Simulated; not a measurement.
Reactions of `[CH3][Ge]([F])([SiH3])[Cl]`.

Program: an electronic-structure code. Geometries: PBE0-D4/def2-TZVP. ΔE: electronic, gas phase. CCSD(T)/CBS is the MP2 limit (def2-TZVPP, def2-QZVPP) plus CCSD(T) − MP2 in def2-TZVPP, frozen cores. This one scheme is used for every species. For Ge outer-core shells are correlated without core-valence functions, which leaves a few kJ/mol of doubt a bond. Scalar relativity is left out up to krypton. One conformer a species, not always the lowest.

(1) Order these by ΔE at CCSD(T)/CBS, lowest first. (Estimate.)
A. `[CH3][Ge]([F])([SiH3])[Cl]` + `C=C=C(O)Cl` → `C=C=C(Cl)O[SiH3]` + `[CH3][GeH]([F])[Cl]`
B. `[CH3][Ge]([F])([SiH3])[Cl]` + `[AlH2][BH]O[SiH3]` → `[CH3][GeH]([F])[Cl]` + `[AlH2][B]([SiH3])O[SiH3]`
C. `[CH3][Ge]([F])([SiH3])[Cl]` + `N[SiH](O)S` → `N[SiH](O)S[SiH3]` + `[CH3][GeH]([F])[Cl]`
D. `[CH3][Ge]([F])([SiH3])[Cl]` + `[CH3][AlH2]` → `[AlH2][SiH3]` + `[CH3][Ge]([CH3])([F])[Cl]`

Largest T1 diagnostic: 0.014, for `[AlH2][B]([SiH3])O[SiH3]`.

Results:

(1) A (-66.5 kJ/mol), C (-46.1 kJ/mol), D (+6.4 kJ/mol), B (+32.3 kJ/mol).

Wall times of runs on species here: CCSD(T)/def2-QZVPP single point (2 runs), 3.9 s to 6.2 min each. They ran on 2 threads (processor not recorded), plus one NVIDIA H100 GPU for one of the runs. Some shared GPUs; development build.
